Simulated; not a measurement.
Reactions of C₂H₆ClFSn, SMILES `[CH3][SnH]([F])[CH2]Cl`.

Gas-phase electronic energies from the program, PBE0-D4/def2-TZVP geometries. CBS: MP2 limit from def2 TZ/QZ plus the TZ coupled-cluster correction, frozen cores. This one scheme is used for every species. Elements past krypton have def2 core potentials. For Ge, I, Sn, Te outer-core shells are correlated without core-valence functions, which leaves a few kJ/mol of doubt a bond. Scalar relativity is left out up to krypton. One conformer a species, not always the lowest.

(1) Order these by ΔE at CCSD(T)/CBS, lowest first. (Best estimate.)
A. `[CH3][SnH]([F])[CH2]Cl` + HI → `ClCI` + `[CH3][SnH2][F]`
B. `[CH3][SnH]([F])[CH2]Cl` + `C=C` → `C=[CH][SnH]([CH3])[F]` + `CCl`
C. `[CH3][SnH]([F])[CH2]Cl` + `C[O][GeH]([SH])[Cl]` → `C[O][GeH]([Cl])[S]C` + `[F][SnH2][CH2]Cl`
D. `[CH3][SnH]([F])[CH2]Cl` + H₂Te → `ClC[TeH]` + `[CH3][SnH2][F]`

Largest T1 diagnostic: 0.013, for `[CH3][SnH2][F]`.

Answers

(1) B (-1.3 kcal/mol), D (+7.7 kcal/mol), A (+10.2 kcal/mol), C (+12.4 kcal/mol).

Wall-clock times of runs on species here: PBE0-D4/def2-TZVP vibrational analysis (9 runs), 1.5 to 89 s each. They ran on 2 to 4 threads of various AMD EPYC, Arm Neoverse and Intel Xeon processors (where recorded). Some shared hosts; development build.
